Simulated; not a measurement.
Two isomers of CH5BClFOSi: A = `OC(F)B([SiH3])Cl`, B = `FCO[SiH2]BCl`.

Gas-phase electronic energies from the program, PBE0-D4/def2-TZVP geometries. CCSD(T)/CBS is the MP2 limit (def2-TZVPP, def2-QZVPP) plus CCSD(T) − MP2 in def2-TZVPP, frozen cores. DFT in def2-TZVPP. B3LYP here is the variant with VWN-RPA as its local correlation; programs differ in this. One conformer a species, not always the lowest.

A:

```xyz
11

O     0.356    1.249    1.266
C    -0.540    0.208    1.236
F    -1.804    0.664    0.830
B    -0.097   -0.819    0.101
Si    0.548   -0.193   -1.708
Cl   -0.186   -2.517    0.473
H     0.200    1.795    2.043
H    -0.699   -0.231    2.229
H     0.050    1.163   -2.045
H     2.037   -0.164   -1.661
H     0.135   -1.155   -2.764
```

B:

```xyz
11

F     0.5924   -0.5662    1.8358
C    -0.4053    0.3918    1.7897
O    -1.0744    0.3271    0.5995
Si   -0.3025    0.4697   -0.8717
B     0.6606   -1.2022   -1.4525
Cl    1.6982   -1.0837   -2.8468
H    -1.1032    0.1782    2.6023
H     0.0908    1.3605    1.9309
H     0.6555    1.6117   -0.7988
H    -1.3801    0.7903   -1.8430
H     0.5680   -2.2772   -0.9456
```

(1) Which isomer does CCSD(T)/CBS put lower? Give the gap. (An estimate is asked.)

(2) Give E(B) − E(A) in kcal/mol with CCSD(T)/def2-TZVPP, PBE-D4, MP2/def2-TZVPP, B3LYP, HF/def2-TZVPP, ωB97M-V, CCSD/def2-TZVPP. (Best estimate.)

Largest T1 diagnostic: 0.014.

## Answers

(1) The calculation gave: B, by 21.5 kcal/mol.

(2) The calculation gave: CCSD(T)/def2-TZVPP -21.3, PBE-D4 -17.3, MP2/def2-TZVPP -22.3, B3LYP -21.8, HF/def2-TZVPP -26.6, ωB97M-V -20.8, CCSD/def2-TZVPP -22.1. None reverses the order clearly.

In def2-TZVPP, CCSD(T) changes the Hartree–Fock value by +5.3 kcal/mol (the triples alone add +0.8 kcal/mol) and MP2 changes it by +4.3 kcal/mol. From PBE to PBE0 (25 % exact exchange), in def2-TZVPP and without D4, E(B) − E(A) moves by −1.8 kcal/mol.

Wall-clock times of runs on species here (11 atoms): PBE-D4/def2-TZVPP single point (2 runs), 2.9 to 3.8 s each; PBE0-D4/def2-TZVPP single point (2 runs), 3.8 to 4.9 s each; wB97M-V/def2-TZVPP single point (2 runs), 12 to 17 s each; MP2/def2-QZVPP single point (2 runs), 27 to 36 s each; PBE0-D4/def2-TZVP relaxation (2 runs), 2.3 to 4.4 min each; CCSD(T)/def2-TZVPP single point (2 runs), 3.1 to 6.3 min each. They ran on 4 threads of Arm Neoverse V1 or Intel Xeon Platinum 8259CL. The hosts were shared with other jobs. The program was a development build.
